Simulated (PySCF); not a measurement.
## Steps of a relaxation of [Gd(C4H4)H2]−

[Gd(C4H4)H2]− (singlet in the valence; each metal's 4f electrons, 7 of them, lie in its core potential, out of spins and levels; a saddle point, relaxed within its symmetry). PySCF 2.14.0, RKS PBE0, Gd lcecp-1-SVP with ECP53, C def2-SVP, H def2-SVP; non-relativistic Hamiltonian with scalar-relativistic core potentials where named; density fitting; no spin-orbit coupling. Origin of the start: template. Columns: position (Å) and force (eV/Å). Energies are counted from the last step; some of the 10 steps are shown. Forces carry noise of the integration grid, about 0.01 to 0.03 eV/Å.

Run from Python with OMP_NUM_THREADS=2. Where DIIS fails, smearing, a level shift and second-order steps follow.
It took 57 s on 2 threads of Arm Neoverse V1, with other jobs on the host, from the converged density of the start.

```xyz
11
step 0  E = 0.155 eV
Gd    0.0000    0.0000   -0.5709     0.00    0.00    0.14
C     0.7283    0.7283    1.8082     0.01   -0.29   -0.35
C    -0.7283    0.7283    1.8082    -0.01   -0.29   -0.35
C    -0.7283   -0.7283    1.8082    -0.01    0.29   -0.35
C     0.7283   -0.7283    1.8082     0.01    0.29   -0.35
H     1.4991    1.4991    1.8582     0.04    0.01    0.15
H    -1.4991    1.4991    1.8582    -0.04    0.01    0.15
H    -1.4991   -1.4991    1.8582    -0.04   -0.01    0.15
H     1.4991   -1.4991    1.8582     0.04   -0.01    0.15
H     1.6499    0.0000   -2.0450     0.04    0.00    0.33
H    -1.6499    0.0000   -2.0450    -0.04    0.00    0.33
```

```xyz
11
step 3  E = 0.012 eV
Gd    0.0000    0.0000   -0.6087     0.00    0.00   -0.22
C     0.7288    0.7239    1.7125     0.00    0.05    0.08
C    -0.7288    0.7239    1.7125     0.00    0.05    0.08
C    -0.7288   -0.7239    1.7125     0.00   -0.05    0.08
C     0.7288   -0.7239    1.7125     0.00   -0.05    0.08
H     1.4982    1.4839    1.8675    -0.01   -0.01   -0.06
H    -1.4982    1.4839    1.8675     0.01   -0.01   -0.06
H    -1.4982   -1.4839    1.8675     0.01    0.01   -0.06
H     1.4982   -1.4839    1.8675    -0.01    0.01   -0.06
H     1.7915    0.0000   -1.8534     0.05    0.00    0.06
H    -1.7915    0.0000   -1.8534    -0.05    0.00    0.06
```

```xyz
11
step 6  E = 0.000 eV
Gd    0.0000    0.0000   -0.6153     0.00    0.00    0.06
C     0.7286    0.7245    1.7087    -0.01   -0.02   -0.01
C    -0.7286    0.7245    1.7087     0.01   -0.02   -0.01
C    -0.7286   -0.7245    1.7087     0.01    0.02   -0.01
C     0.7286   -0.7245    1.7087    -0.01    0.02   -0.01
H     1.4998    1.4871    1.8338     0.01    0.00   -0.01
H    -1.4998    1.4871    1.8338    -0.01    0.00   -0.01
H    -1.4998   -1.4871    1.8338    -0.01    0.00   -0.01
H     1.4998   -1.4871    1.8338     0.01    0.00   -0.01
H     1.8525    0.0000   -1.7752    -0.02    0.00    0.00
H    -1.8525    0.0000   -1.7752     0.02    0.00    0.00
```

Problem. Where does the relaxation end?

Solution. It converges at step 9 in C2v:
```xyz
11
step 9  E = 0
Gd    0.0000    0.0000   -0.6099
C     0.7286    0.7243    1.7109
C    -0.7286    0.7243    1.7109
C    -0.7286   -0.7243    1.7109
C     0.7286   -0.7243    1.7109
H     1.5009    1.4874    1.8288
H    -1.5009    1.4874    1.8288
H    -1.5009   -1.4874    1.8288
H     1.5009   -1.4874    1.8288
H     1.8473    0.0000   -1.7722
H    -1.8473    0.0000   -1.7722
```

Problem. How did the contacts change?

Solution. 
```json
{"contact": "Gd1–C2 (C4H4)", "start (Å)": "2.592", "end (Å)": "2.538"}
{"contact": "Gd1–H10 (H)", "start (Å)": "2.212", "end (Å)": "2.183"}
{"contact": "Gd1–H11 (H)", "start (Å)": "2.212", "end (Å)": "2.183"}
```


An lcecp potential fixes the number of 4f electrons, so in runs with it no electron can move into or out of that shell.
